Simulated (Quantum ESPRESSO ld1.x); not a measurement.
Input (ld1.x (Quantum ESPRESSO 7.5)):

```
 &input
    atom='Md',
    iswitch=1,
    rel=1,
    dft='REVPBE',
    config='[Xe] 4f14 5d2',
    verbosity='high',
    prefix='ld1',
    max_out_wfc=37,
    file_charge='ld1.rho',
 /
```

Command: `OMP_NUM_THREADS=1 ld1.x < ld1.in > ld1.out`

Output:

```
     Program LD1 v.7.5 starts

     --------------------------- All-electron run ----------------------------

     scalar relativistic calculation

     atomic number is101.00
     dft =REVPBE   lsd =0 sic =0 latt =0  beta=0.20 tr2=1.0E-14
     Exchange-correlation= REVPBE
                           (   1   4   4   4   0   0   0)
     mesh =2153 r(mesh) =  99.57185 a.u. xmin = -8.00 dx = 0.00800
     1 Ry =  13.60569312 eV, c = 137.03599908

     n l     nl                  e(Ry)          e(Ha)          e(eV)
     1 0     1S 1( 2.00)  -10850.158724573   -5425.079362286-147623.9299423
     2 0     2S 1( 2.00)   -2160.077398488   -1080.038699244 -29389.3502057
     2 1     2P 1( 6.00)   -1736.198325561    -868.099162780 -23622.1816182
     3 0     3S 1( 2.00)    -610.503844437    -305.251922218  -8306.3279578
     3 1     3P 1( 6.00)    -495.375604743    -247.687802372  -6739.9284588
     4 0     4S 1( 2.00)    -210.816590231    -105.408295116  -2868.3058319
     4 1     4P 1( 6.00)    -173.120177864     -86.560088932  -2355.4200134
     3 2     3D 1(10.00)    -411.038764383    -205.519382191  -5592.4672898
     5 0     5S 1( 2.00)     -94.484943157     -47.242471579  -1285.5331413
     5 1     5P 1( 6.00)     -81.036113358     -40.518056679  -1102.5524902
     4 2     4D 1(10.00)    -140.786691898     -70.393345949  -1915.5005258
     4 3     4F 1(14.00)    -108.581008233     -54.290504117  -1477.3198770
     5 2     5D 1( 2.00)     -68.349611111     -34.174805556   -929.9438339

     final scf error:  9.8E-15 reached in  28 iterations

     Etot =  -70484.466382 Ry,  -35242.233191 Ha, -958990.019531 eV

     Ekin =   87367.098113 Ry,   43683.549056 Ha, 1188689.925971 eV
     Encl = -177667.846230 Ry,  -88833.923115 Ha,-2417294.193627 eV
     Eh   =   20864.295691 Ry,   10432.147845 Ha,  283873.204396 eV
     Exc  =   -1048.013956 Ry,    -524.006978 Ha,  -14258.956272 eV

     normalization and overlap integrals

     s(1S/1S) =  1.000000  <r> =   0.0118  <r2> =    0.0002  r(max) =   0.0067
     s(1S/2S) = -0.069143
     s(1S/3S) = -0.029947
     s(1S/4S) = -0.015480
     s(1S/5S) = -0.008559
     s(2S/2S) =  1.000000  <r> =   0.0494  <r2> =    0.0029  r(max) =   0.0415
     s(2S/3S) = -0.020155
     s(2S/4S) = -0.009888
     s(2S/5S) = -0.005394
     s(2P/2P) =  1.000000  <r> =   0.0475  <r2> =    0.0028  r(max) =   0.0365
     s(2P/3P) = -0.014640
     s(2P/4P) = -0.006898
     s(2P/5P) = -0.003751
     s(3S/3S) =  1.000000  <r> =   0.1277  <r2> =    0.0187  r(max) =   0.1182
     s(3S/4S) = -0.007433
     s(3S/5S) = -0.003876
     s(3P/3P) =  1.000000  <r> =   0.1344  <r2> =    0.0210  r(max) =   0.1240
     s(3P/4P) = -0.005965
     s(3P/5P) = -0.003098
     s(4S/4S) =  1.000000  <r> =   0.2728  <r2> =    0.0840  r(max) =   0.2610
     s(4S/5S) = -0.002913
     s(4P/4P) =  1.000000  <r> =   0.2978  <r2> =    0.1006  r(max) =   0.2850
     s(4P/5P) = -0.002398
     s(3D/3D) =  1.000000  <r> =   0.1229  <r2> =    0.0176  r(max) =   0.1016
     s(3D/4D) = -0.004390
     s(3D/5D) = -0.002190
     s(5S/5S) =  1.000000  <r> =   0.5277  <r2> =    0.3103  r(max) =   0.5194
     s(5P/5P) =  1.000000  <r> =   0.5815  <r2> =    0.3776  r(max) =   0.5717
     s(4D/4D) =  1.000000  <r> =   0.3062  <r2> =    0.1076  r(max) =   0.2850
     s(4D/5D) = -0.001914
     s(4F/4F) =  1.000000  <r> =   0.2928  <r2> =    0.0989  r(max) =   0.2429
     s(5D/5D) =  1.000000  <r> =   0.6269  <r2> =    0.4416  r(max) =   0.6144

     ------------------------ End of All-electron run ------------------------
```

Run on one thread of a shared host, so times are rough (Intel(R) Xeon(R) Processor @ 2.60GHz): 0.66 s of CPU time, 0.69 s wall, 28 iterations on 2153 mesh points.
